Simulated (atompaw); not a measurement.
**LDA (PW92) PAW (atompaw) dataset for Np (Z = 93), scalar-relativistic all-electron reference.**

Input for atompaw 4.2.0.5:

```
Np 93
LDA-PW scalarrelativistic loggrid 2001 logderivrange -10 5 376
7 7 6 5 0 0
7 0 1
7 1 0
6 2 1
5 3 4
0 0 0
c
c
c
c
c
v
v
c
c
c
c
v
v
c
c
v
v
c
v
3
3.00 2.95 2.75 2.55
n
n
n
y
1
n
custom rrkj vanderbiltortho sinc
4 0 troulliermartins
1.60
3.00
2.20
3.00
1.60
1.45
1.10
1.10
PWSCFOUT
UPFDX 0.0125d0 UPFXMIN -7.d0 UPFZMESH 93.d0
END
```

Command:

```bash
atompaw < Np.input > Np.log
```

Output (summary file):

```
Completed calculations for Np (AE)

 Exchange-correlation type: LDA, Perdew-Wang correlation

 Radial integration grid is logarithmic
 r0 =   7.4649135E-05 h =   6.9423696E-03   n =      2001 rmax =   8.0000000E+01

 Scalar relativistic calculation

 AEatom converged in  38 iterations
   nz     =  93.00
   delta  =       2.805366900882E-15

 All Electron Orbital energies:
  n  l      occupancy      energy
  1  0      2.0000000E+00 -8.7572372E+03
  2  0      2.0000000E+00 -1.6446888E+03
  3  0      2.0000000E+00 -4.1712072E+02
  4  0      2.0000000E+00 -1.0733485E+02
  5  0      2.0000000E+00 -2.4426066E+01
  6  0      2.0000000E+00 -4.1480918E+00
  7  0      1.0000000E+00 -7.1484293E-01
  2  1      6.0000000E+00 -1.3607469E+03
  3  1      6.0000000E+00 -3.3857243E+02
  4  1      6.0000000E+00 -8.1700215E+01
  5  1      6.0000000E+00 -1.6429816E+01
  6  1      6.0000000E+00 -2.2315661E+00
  7  1      0.0000000E+00 -4.0616640E-01
  3  2      1.0000000E+01 -2.7173976E+02
  4  2      1.0000000E+01 -5.6371008E+01
  5  2      1.0000000E+01 -8.1514085E+00
  6  2      1.0000000E+00 -5.9725840E-01
  4  3      1.4000000E+01 -2.9646003E+01
  5  3      4.0000000E+00 -7.8128288E-01

 Total energy
   Total                    :   -57505.59051524424285

 ---
 Completed calculations for Np (SC)

 Exchange-correlation type: LDA, Perdew-Wang correlation

 Radial integration grid is logarithmic
 r0 =   7.4649135E-05 h =   6.9423696E-03   n =      2001 rmax =   8.0000000E+01

 Scalar relativistic calculation

 SCatom converged in   4 iterations
   nz     =  93.00
   delta  =       1.544460204665E-15

 Valence Electron Orbital energies:
  n  l      occupancy      energy
   6  0      2.0000000E+00 -4.1480918E+00
   7  0      1.0000000E+00 -7.1484294E-01
   6  1      6.0000000E+00 -2.2315661E+00
   7  1      0.0000000E+00 -4.0616640E-01
   5  2      1.0000000E+01 -8.1514085E+00
   6  2      1.0000000E+00 -5.9725840E-01
   5  3      4.0000000E+00 -7.8128288E-01

 Total energy
   Total                    :   -57505.59051524630195
   Valence                  :    -1362.30749097424086

 PAW parameters:
       lmax =            3
         rc =    3.0198416647926356
        irc =         1529
   rc_shape =    2.9575959879707603
    rc_vloc =    2.7592289139914321
    rc_core =    2.5563566193606952
   Vloc: Norm-conserving Troullier-Martins with l= 4;e=   0.0000E+00
   Projector type: RRKJ pseudization + Vanderbilt ortho.
   Sinc^2 compensation charge shape zeroed at   2.9576E+00

 Number of basis functions     8
 No.   n  nodes  l      Energy         Cp coeff         Occ
  1    6    5    0   -0.4148092E+01  0.2868380E+00  0.2000000E+01
  2    7    6    0   -0.7148429E+00  0.3296340E+01  0.1000000E+01
  3    6    4    1   -0.2231566E+01 -0.3247854E+01  0.6000000E+01
  4    7    5    1   -0.4061664E+00 -0.4706340E+01  0.0000000E+00
  5    5    2    2   -0.8151408E+01 -0.3725908E+00  0.1000000E+02
  6    6    3    2   -0.5972584E+00  0.1571179E+02  0.1000000E+01
  7    5    1    3   -0.7812829E+00  0.1616923E+02  0.4000000E+01
  8  999    2    3    0.1000000E+01  0.3156327E+02  0.0000000E+00

 Eigenvalues of overlap operator (in the basis of projectors):
    1        6.08696856E-02
    2        2.57678263E-01
    3        2.04527171E+00
    4        3.12832241E+00
    5        1.82883957E+01
    6        2.40542541E+01
    7        3.81988087E+01
    8        1.31844309E+02

 Orbital leakage outside PAW augmentation regions
   orb  is_core?  %out_of_sphere
   1 0    T           0.00
   2 0    T           0.00
   3 0    T           0.00
   4 0    T           0.00
   5 0    T           0.00
   6 0    F           0.39
   7 0    F          70.17
   2 1    T           0.00
   3 1    T           0.00
   4 1    T           0.00
   5 1    T           0.00
   6 1    F           3.56
   7 1    F          91.00
   3 2    T           0.00
   4 2    T           0.00
   5 2    F           0.00
   6 2    F          39.56
   4 3    T           0.00
   5 3    F           2.99

 Summary of PAW energies
   Total valence energy     :  -1362.31760411615278
   Smooth energy            :      6.10731025020947
   One center               :  -1368.42491436636215
   Smooth kinetic           :    113.87119902655209
   Vloc energy              :    -83.75552904504069
   Smooth exch-corr         :    -26.59272270204817
   One-center xc            :   -907.13225854517236
```

The run took about 9 s on one core of a shared server CPU.
